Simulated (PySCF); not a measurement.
Species: C6H8S.
SMILES: `C#C[C@@H]1CCSC1`

The closed-shell ground state was solved at several levels (PySCF, density fitting, gas phase, non-relativistic). Isolated species at its PBE0-D3(BJ)/def2-SVP geometry (one conformer only).

```
           level  basis functions  total energy (Eh)  HOMO (eV)  LUMO (eV)  gap (eV)  dipole (D)
wB97X-D/pcSseg-1              166          -631.4442      -8.28       2.32     10.60        1.63
 B3LYP/def2-SVPD              211          -631.3161      -6.16       0.05      6.21        1.53
```

Problem. What might PBE0/pcSseg-1 (166 basis functions) give for the same quantities?

Solution. Total energy -631.1045 Eh, HOMO -6.38 eV, LUMO 0.54 eV, gap 6.92 eV, dipole 1.59 D.

Problem. Over all these levels, which gives the widest orbital gap and which the narrowest?

Solution. wB97X-D/pcSseg-1 (range-separated hybrid) has the widest, 10.60 eV, and B3LYP/def2-SVPD (global hybrid, 20 % exact exchange) the narrowest, 6.21 eV. Functional and basis both differ between the two, so the spread mixes both effects.

Problem. How far do the dipole and the HOMO energy spread over the levels?

Solution. The dipole runs from 1.53 to 1.63 D (mean 1.59 D) and the HOMO from -8.28 to -6.16 eV.

The pairwise dispersion term of wB97X-D wasn't added to the energies; at a given geometry it leaves orbitals and properties as they are.

Wall time of the runs with 15 atoms in the input: PBE0/pcSseg-1 NMR shielding, 19 s; wB97X-D/pcSseg-1 NMR shielding, 24 s; TDDFT B3LYP/def2-SVPD, 68 s. They ran on one thread (processor not recorded). The times give a sense of scale, and aren't a controlled comparison.
